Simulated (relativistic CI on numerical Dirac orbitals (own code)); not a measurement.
Sensitivity of the levels of Md⁷⁹⁺ to α and to the nuclear radius

Computed by Dirac-Coulomb-Breit CI, orbitals from a KLI potential per configuration, derivatives by finite differences, unscaled Slater integrals, QED left out (own radial code, finite nucleus).

Configurations in the expansion (outside the closed core [Ne] 3s2): 3p6 3d4, 3p5 3d5, 3p4 3d6, 3p6 3d3 4p, 3p6 3d2 4s2, 3p6 3d2 4s 4p. Levels of other configurations are missing.

With x = (α/α₀)² − 1 an excitation energy changes as ω = ω₀ + qx; K = 2q/ω₀ is the relative enhancement. Terms are leading LS components, so labels can repeat. The field-shift factor is F = δν/δ⟨r²⟩ for the transition from the lowest level.

Lowest level 3p6 3d4 3P_0.

```csv
Level,ω₀ (cm⁻¹),q (cm⁻¹),F (GHz/fm²)
3p6 3d4 5D_1,2412147,2.616e+06,321
3p6 3d4 1G_4,2535515,2.574e+06,323
3p6 3d4 1D_2,2606753,2.61e+06,326
3p6 3d4 3F_3,2641544,2.606e+06,327
3p6 3d4 5D_2,4916273,5.225e+06,644
3p6 3d4 5D_0,4931999,5.242e+06,647
3p6 3d4 3H_4,4948755,5.204e+06,645
3p6 3d4 5D_3,4985539,5.223e+06,647
3p6 3d4 3H_5,5000860,5.179e+06,645
3p6 3d4 1I_6,5021824,5.151e+06,645
3p6 3d4 3D_1,5104883,5.236e+06,651
3p6 3d4 3F_3,5111624,5.203e+06,649
3p6 3d4 3G_4,5119162,5.19e+06,649
3p6 3d4 3F_2,5154313,5.213e+06,651
3p6 3d4 3F_2,5312604,5.236e+06,657
3p6 3d4 3F_4,5374758,5.225e+06,657
3p6 3d4 1D_2,5559581,5.26e+06,664
3p6 3d4 1S_0,5791348,5.298e+06,673
3p5 3d5 3F°_4,6220812,2.993e+06,601
3p5 3d5 3P°_2,6297305,3.005e+06,600
3p5 3d5 3D°_3,6418320,3.016e+06,605
3p5 3d5 3D°_1,6782764,3.031e+06,617
3p6 3d4 5D_4,7466227,7.837e+06,970
```

At this charge energies of transitions that change n are usually good to better than 1 %, and those within a shell (Δn = 0) to a few per cent.

**Question.** Which transition from the lowest level has the largest |K|?

**Answer.** 3p6 3d4 5D_1 at 2412147 cm⁻¹, K = 2.17.
